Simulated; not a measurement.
Basis sets compared for Au(tfac)(C3H6) (C₈H₁₀AuF₃O₂). Charge 0, multiplicity 1. Geometry PBE-D4/def2-SVP. The program on 6 threads of Intel Xeon on a shared host; times are rough, and most runs start from earlier orbitals.

| atom | x (Å) | y (Å) | z (Å) |
| --- | --- | --- | --- |
| Au1 | 0.907 | 0.564 | 0.620 |
| O2 | -0.759 | 0.734 | -0.785 |
| C3 | -1.719 | -0.084 | -0.973 |
| C4 | -2.741 | 0.317 | -2.018 |
| C5 | -1.907 | -1.319 | -0.297 |
| C6 | -1.060 | -1.838 | 0.692 |
| C7 | -1.475 | -3.213 | 1.278 |
| F8 | -1.501 | -4.157 | 0.305 |
| F9 | -2.720 | -3.150 | 1.811 |
| F10 | -0.631 | -3.623 | 2.235 |
| O11 | 0.005 | -1.353 | 1.188 |
| H12 | -2.442 | 1.271 | -2.489 |
| H13 | -3.741 | 0.436 | -1.551 |
| H14 | -2.837 | -0.469 | -2.795 |
| H15 | -2.787 | -1.917 | -0.572 |
| C16 | 2.668 | 1.165 | 1.577 |
| C17 | 2.296 | 2.155 | 0.606 |
| C18 | 3.028 | 2.356 | -0.700 |
| H19 | 3.502 | 0.472 | 1.364 |
| H20 | 2.468 | 1.336 | 2.649 |
| H21 | 1.768 | 3.052 | 0.982 |
| H22 | 2.342 | 2.697 | -1.501 |
| H23 | 3.808 | 3.139 | -0.581 |
| H24 | 3.528 | 1.428 | -1.043 |

In the def2 sets Au takes a core potential; there is no spin–orbit coupling.

Binding counts from free atoms (Au doublet, O triplet, C triplet, F doublet, H doublet) in the same basis, without a counterpoise term.

```csv
level,functions,energy (Eh),HOMO (eV),LUMO (eV),binding per atom (eV),wall time
PBE-D4/def2-SVP,264,-895.2741,-5.61,-2.28,4.64,8 s
PBE0-D4/def2-SVP,264,-895.2421,-6.71,-1.42,4.49,14 s
```

Q: Estimate the rows for PBE-D4/def2-TZVP, PBE0-D4/def2-TZVP.

A: 
| level | functions | energy (Eh) | HOMO (eV) | LUMO (eV) | binding per atom (eV) | wall time |
| --- | --- | --- | --- | --- | --- | --- |
| PBE-D4/def2-TZVP | 503 | -896.1573 | -5.76 | -2.46 | 4.56 | 17 s |
| PBE0-D4/def2-TZVP | 503 | -896.1199 | -6.80 | -1.55 | 4.42 | 37 s |
